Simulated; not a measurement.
Basis sets compared for the cluster YC₄⁺. The state is a singlet with charge 1. Geometry B3LYP-D4/def2-SVP. The program on 4 threads of Intel Xeon Platinum 8259CL on a shared host; times are rough, and most runs start from earlier orbitals.

```xyz
5

Y     0.843   -0.810    0.925
C    -0.425    0.938   -0.025
C    -0.009   -1.290   -1.089
C    -0.441   -0.106   -0.925
C     0.032    1.268    1.114
```

In the def2 sets Y takes a core potential; there is no spin–orbit coupling. The restricted singlet is unstable towards broken spin symmetry in Hartree–Fock (as tested in another run); at PBE-D4/def2-SVP, PBE-D4/def2-TZVP, PBE0-D4/def2-SVP, PBE0-D4/def2-TZVP this wasn't settled. No other spin state of charge 1 was run. The structure comes from a short search, and lower isomers may exist.

| level | functions | energy (Eh) | HOMO (eV) | LUMO (eV) | wall time |
| --- | --- | --- | --- | --- | --- |
| PBE-D4/def2-SVP | 87 | -190.0259 | -11.65 | -8.63 | 1.1 s |
| PBE0-D4/def2-SVP | 87 | -190.0038 | -12.68 | -7.79 | 1.2 s |

Q: Estimate the rows for PBE-D4/def2-TZVP (with forces), PBE0-D4/def2-TZVP.

A: 
```
                         level  functions  energy (Eh)  HOMO (eV)  LUMO (eV)  wall time
PBE-D4/def2-TZVP (with forces)        164    -190.2032     -11.63      -8.57      2.4 s
             PBE0-D4/def2-TZVP        164    -190.1821     -12.62      -7.71      2.6 s
```
